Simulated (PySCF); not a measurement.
Species: C2H7ClSi2.
Bonds: Cl1–Si2, Si2–C3, C3–Si4, Si4–C5, Si2–C5. Hydrogens: H6 on Si2; H7, H8 on C3; H9, H10 on Si4; H11, H12 on C5.

Method: PySCF 2.14.0, PBE0-D3(BJ)/def2-SVP geometry optimisation, gas phase; density fitting, grid level 1; the optimiser is geomeTRIC in internal coordinates, started from a GFN2-xTB structure with every atom displaced at random (about 0.01 Å).

Step 0: E = -30444.0404 eV
```
atom  x, y, z in Å  |  force x, y, z in eV/Å
Cl1     3.1060    0.4640   -1.6966    0.553   0.061  -0.588
Si2     1.6705    0.3576   -0.2586   -1.960  -0.022  -0.330
C3      0.2428    1.6351   -0.4825    0.763  -0.187   0.079
Si4    -0.9788    0.2527   -0.8808    0.388  -0.072   0.972
C5      0.3912   -1.0294   -0.5923    0.162   0.406   0.817
H6      2.3605    0.3481    1.0297    0.188  -0.015   0.523
H7      0.4242    2.3601   -1.2674    0.085   0.402  -0.508
H8      0.0521    2.2052    0.4194   -0.225   0.309   0.565
H9     -1.5235    0.2896   -2.2275   -0.236   0.003  -0.756
H10    -2.1167    0.1572    0.0922    0.058  -0.009  -0.047
H11     0.6063   -1.6691   -1.4201    0.325  -0.716  -0.970
H12     0.2348   -1.6799    0.2740   -0.099  -0.159   0.243
```

Step 1: E = -30444.1669 eV
```
atom  x, y, z in Å  |  force x, y, z in eV/Å
Cl1     3.0744    0.4942   -1.7471   -0.182  -0.093   0.142
Si2     1.5922    0.3402   -0.2819    0.419   0.270   0.090
C3      0.2677    1.6860   -0.4771    0.098  -0.125   0.039
Si4    -0.9417    0.2641   -0.8473   -0.337  -0.127  -0.210
C5      0.3902   -1.0816   -0.5814    0.080   0.093  -0.154
H6      2.2726    0.3391    1.0477    0.018  -0.033  -0.032
H7      0.4419    2.4124   -1.2870   -0.018  -0.112  -0.015
H8      0.0557    2.2558    0.4448    0.033  -0.115  -0.052
H9     -1.4754    0.2691   -2.2457    0.003   0.043   0.050
H10    -2.0756    0.1712    0.1207   -0.017   0.003   0.011
H11     0.6380   -1.7247   -1.4452   -0.111   0.165   0.068
H12     0.2294   -1.7346    0.2891    0.013   0.032   0.063
```

Task: Estimate the geometry and energy of step 2. (The exact step hangs on the optimiser's Hessian estimate; all steps are aligned on step 1, rigid shifts and turns removed.)

Result: E = -30444.1857 eV, largest force 0.112 eV/Å
```
atom  x, y, z in Å  |  force x, y, z in eV/Å
Cl1     3.0790    0.4750   -1.7402   -0.075  -0.035   0.075
Si2     1.6095    0.3502   -0.2706    0.047   0.085  -0.029
C3      0.2681    1.6698   -0.4779    0.042   0.009   0.024
Si4    -0.9589    0.2599   -0.8531    0.002  -0.074  -0.038
C5      0.3944   -1.0611   -0.5816    0.021  -0.015   0.007
H6      2.2949    0.3397    1.0552    0.009  -0.008  -0.020
H7      0.4377    2.3888   -1.2926    0.000   0.002  -0.019
H8      0.0563    2.2361    0.4426   -0.003   0.015   0.002
H9     -1.4917    0.2775   -2.2489   -0.008   0.021   0.013
H10    -2.0929    0.1642    0.1162    0.001   0.013  -0.008
H11     0.6347   -1.6933   -1.4496   -0.029   0.007  -0.010
H12     0.2386   -1.7155    0.2900   -0.007  -0.019   0.003
```

The energy changes by -0.0188 eV. The first-order estimate −F·Δx gives -0.0365 eV and the mean of the old and new forces, exact on a quadratic surface, -0.0194 eV. The step makes an angle of 53° with the force vector and moves no atom by more than 0.032 Å.

The cost below is that of the whole optimisation. Hardware: Arm Neoverse V2, one thread (shared host). Cost: 26 s of wall time, 0.49 GiB resident at most.
